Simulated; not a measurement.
The dubnium ion Db2+, 103 electrons, occupied as [Rn] 5f14 7s1 7d2 (not the ground configuration).

All-electron calculation, Dirac Kohn-Sham, AM05, spin-unpolarised, spherical densities, finite nucleus; open shells fill j = l - 1/2 first; Fermi nuclear charge, rms radius 5.96 fm (estimated from 0.836 A^(1/3) + 0.57 fm). Program: a radial shooting solver on a logarithmic mesh with Libxc functionals.

Energy parts (hartree):
part                        energy
total                  -39699.3206
kinetic                 53077.4318
electron-nucleus      -106544.4190
Hartree                 14365.7957
exchange-correlation     -598.1291

Orbitals (lengths in bohr, moments of r in powers of bohr):
| orbital | occ. | eigenvalue (hartree) | <r> | <r^4> | <1/r> |
|---|---|---|---|---|---|
| 1s1/2 | 2 | -5916.562 | 0.01107 | 9.363e-08 | 159.0 |
| 2s1/2 | 2 | -1166.649 | 0.04550 | 0.00001175 | 41.65 |
| 2p1/2 | 2 | -1133.013 | 0.03594 | 6.353e-06 | 41.88 |
| 2p3/2 | 4 | -855.0967 | 0.04811 | 0.00001577 | 26.61 |
| 3s1/2 | 2 | -307.2773 | 0.1195 | 0.0004191 | 14.84 |
| 3p1/2 | 2 | -291.2274 | 0.1112 | 0.0003438 | 14.81 |
| 3p3/2 | 4 | -225.0364 | 0.1329 | 0.0006630 | 10.74 |
| 3d3/2 | 4 | -199.8018 | 0.1136 | 0.0004049 | 10.65 |
| 3d5/2 | 6 | -187.6082 | 0.1197 | 0.0004824 | 9.960 |
| 4s1/2 | 2 | -84.97001 | 0.2571 | 0.008018 | 6.355 |
| 4p1/2 | 2 | -77.32311 | 0.2532 | 0.007852 | 6.262 |
| 4p3/2 | 4 | -58.95761 | 0.2939 | 0.01394 | 4.869 |
| 4d3/2 | 4 | -46.94280 | 0.2862 | 0.01358 | 4.702 |
| 4d5/2 | 6 | -43.78697 | 0.2975 | 0.01571 | 4.457 |
| 4f5/2 | 6 | -27.94816 | 0.2782 | 0.01374 | 4.233 |
| 4f7/2 | 8 | -27.04662 | 0.2835 | 0.01471 | 4.141 |
| 5s1/2 | 2 | -21.17728 | 0.5160 | 0.1239 | 2.915 |
| 5p1/2 | 2 | -17.89883 | 0.5281 | 0.1393 | 2.808 |
| 5p3/2 | 4 | -12.91111 | 0.6120 | 0.2513 | 2.265 |
| 5d3/2 | 4 | -8.12295 | 0.6598 | 0.3640 | 2.050 |
| 5d5/2 | 6 | -7.39670 | 0.6874 | 0.4295 | 1.948 |
| 6s1/2 | 2 | -4.13081 | 1.108 | 2.664 | 1.234 |
| 6p1/2 | 2 | -3.07916 | 1.207 | 3.869 | 1.118 |
| 6p3/2 | 4 | -2.21146 | 1.445 | 7.958 | 0.8964 |
| 5f5/2 | 6 | -1.98744 | 0.8812 | 1.563 | 1.492 |
| 5f7/2 | 8 | -1.86367 | 0.9057 | 1.764 | 1.450 |
| 7s1/2 | 1 | -0.99058 | 2.576 | 78.04 | 0.4993 |
| 7d3/2 | 2 | -0.35956 | 4.766 | 889.7 | 0.2644 |
| 7d5/2 | 0 | -0.34729 | 4.894 | 990.3 | 0.2583 |

The highest occupied level is 7d3/2 at -9.784 eV. The electron density at the nucleus is 1.872e+07 e/bohr^3.

The run behind this took 0.2 s on one thread (processor not recorded).
